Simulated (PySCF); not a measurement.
AsH2Se2F

AsH2Se2F is a small molecule, neutral, singlet. The structure, one conformer, was relaxed in the gas phase by PBE0-D3(BJ)/def2-SVP. No frequency run checks that it is a minimum.

SMILES: F[As]([SeH])[SeH]

```xyz
6

Se    0.261    1.625    0.049
As    0.148   -0.503   -0.990
Se    1.150   -1.659    0.826
F    -1.541   -0.881   -0.681
H    -0.405    2.297   -1.082
H     0.408   -0.911    1.855
```
Atoms count from 1 in this order.

Shieldings: GIAO PBE0/pcSseg-2. Shifts are against computed references at the same level: H TMS (σ 31.24 ppm). Core levels by delta-SCF with SCAN, pcX-2 on the ionised atom and pcseg-1 elsewhere, spin-free X2C; from the vacuum level, for chosen atoms.

(1) Give the shieldings and core levels atom by atom.

(2) By CAM-B3LYP/def2-SVPD (TDDFT singlets, Tamm-Dancoff triplets, ionisation by delta-SCF), where does absorption start, and what does vertical ionisation take?

Results:

(1) 
```json
{"atoms": "Se1", "bonded to": "1 As + 1 H", "σ (ppm)": "1552.4", "δ (ppm)": "-", "core level (eV)": "-"}
{"atoms": "As2", "bonded to": "1 F + 2 Se", "σ (ppm)": "697.6", "δ (ppm)": "-", "core level (eV)": "-"}
{"atoms": "Se3", "bonded to": "1 As + 1 H", "σ (ppm)": "1634.3", "δ (ppm)": "-", "core level (eV)": "-"}
{"atoms": "F4", "bonded to": "1 As", "σ (ppm)": "297.8", "δ (ppm)": "-", "core level (eV)": "1s 691.10"}
{"atoms": "H5", "bonded to": "1 Se", "σ (ppm)": "27.57", "δ (ppm)": "3.68", "core level (eV)": "-"}
{"atoms": "H6", "bonded to": "1 Se", "σ (ppm)": "27.88", "δ (ppm)": "3.36", "core level (eV)": "-"}
```

Values are those of this one static structure; atoms that internal rotation interchanges would show their mean in an NMR spectrum.

(2) The lowest singlet lies at 4.42 eV (f 0.005), the strongest of the first 6 at 5.60 eV (f 0.032), the lowest triplet at 3.94 eV; vertical ionisation takes 9.38 eV.

Shieldings and excitations lack spin-orbit coupling, which matters at and next to atoms heavier than Zn.

Timing: 3 timed runs behind this (inputs of 6 atoms) took 4.8 s to 2.7 min of wall time each, on one thread of Arm Neoverse V1. For example: PBE0/pcSseg-2 NMR shielding, 46 s; TDDFT CAM-B3LYP/def2-SVPD, 2.7 min. This isn't a like-for-like benchmark. The hosts were shared with other jobs, which can slow a run.
